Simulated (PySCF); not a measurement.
Compound: C4H9NSi.
Geometry (PBE0-D3(BJ)/def2-SVP, Å), atoms numbered from 1 in this order:
```xyz
15
C4H9NSi angstrom
C      2.843   -0.294    0.051
N      1.916   -0.232   -0.801
Si     0.571    0.899   -0.764
C     -1.024   -0.048   -0.657
C     -1.544   -0.497    0.688
C     -2.239    0.606   -0.038
H      3.644   -1.054   -0.040
H      2.937    0.378    0.933
H      0.641    1.823    0.425
H      0.649    1.700   -2.021
H     -1.225   -0.727   -1.493
H     -2.032   -1.474    0.740
H     -0.966   -0.243    1.582
H     -3.211    0.398   -0.493
H     -2.142    1.623    0.353
```

Level: CAM-B3LYP/def2-SVPD in PySCF, non-relativistic, on one gas-phase PBE0-D3(BJ)/def2-SVP geometry that isn't relaxed in the solvent. The solvent is an IEF-PCM continuum (van der Waals radii × 1.2), and excitations are vertical TDDFT with non-equilibrium linear response and a frozen core. Only the electrostatic response of the medium enters.

Gas-phase singlets (H = HOMO, L = LUMO):

```tsv
state	E (eV)	λ (nm)	f	leading configurations
S1	4.095	303	0.000	H→L 98%
S2	6.744	184	0.007	H→L+1 90%
S3	7.340	169	0.180	H-1→L 92%
S4	7.381	168	0.027	H→L+2 37%, H→L+6 33%
S5	7.510	165	0.008	H-2→L 72%, H-4→L 14%
```

Problem. Give the list for methanol (ε = 32.61), n² = 1.77.

Solution. 
```csv
state,E (eV),λ (nm),f,leading configurations,change by rank (eV)
S1,4.215,294,0.000,H→L 98%,+0.120
S2,6.860,181,0.007,H→L+1 90%,+0.116
S3,7.276,170,0.251,H-1→L 89%,-0.064
S4,7.487,166,0.011,"H-2→L 72%, H-4→L 11%",+0.106
S5,7.530,165,0.020,"H→L+2 32%, H→L+3 22%",+0.020
```

Problem. What are the lowest 5 singlets in dimethylsulfoxide (ε = 46.83)?

Solution. 
```tsv
state	E (eV)	λ (nm)	f	leading configurations	change by rank (eV)
S1	4.214	294	0.000	H→L 98%	+0.119
S2	6.856	181	0.008	H→L+1 90%	+0.112
S3	7.261	171	0.282	H-1→L 88%	-0.079
S4	7.485	166	0.012	H-2→L 72%, H-4→L 12%	+0.104
S5	7.529	165	0.020	H→L+2 33%, H→L+3 21%	+0.019
```

Problem. The ground-state energy changes by -0.157 eV from gas to dimethylsulfoxide. By how much does the total energy of gas-phase S1 change?

Solution. E(S1) = E(S0) + excitation energy, so it changes by -0.157 + 0.119 = -0.038 eV: it is lowered less than the ground state, which is what a blue shift means. This is the vertical state, with the slow part of the continuum still set for S0.

Problem. How do the frontier levels move from gas to dimethylsulfoxide?

Solution. 
| orbital | gas (eV) | solvent (eV) | change (eV) |
| --- | --- | --- | --- |
| LUMO+2 | 1.58 | 1.72 | +0.14 |
| LUMO+1 | 1.44 | 1.54 | +0.10 |
| LUMO | 0.34 | 0.39 | +0.05 |
| HOMO | -8.44 | -8.53 | -0.09 |
| HOMO-1 | -9.61 | -9.53 | +0.08 |
| HOMO-2 | -9.92 | -9.83 | +0.09 |
| HOMO-3 | -10.58 | -10.47 | +0.11 |

The HOMO–LUMO gap goes from 8.79 to 8.92 eV.

Cost: 3 timed runs behind this (TDDFT CAM-B3LYP/def2-SVPD; inputs of 15 atoms) took 59 to 92 s of wall time each, on one thread (processor not recorded).
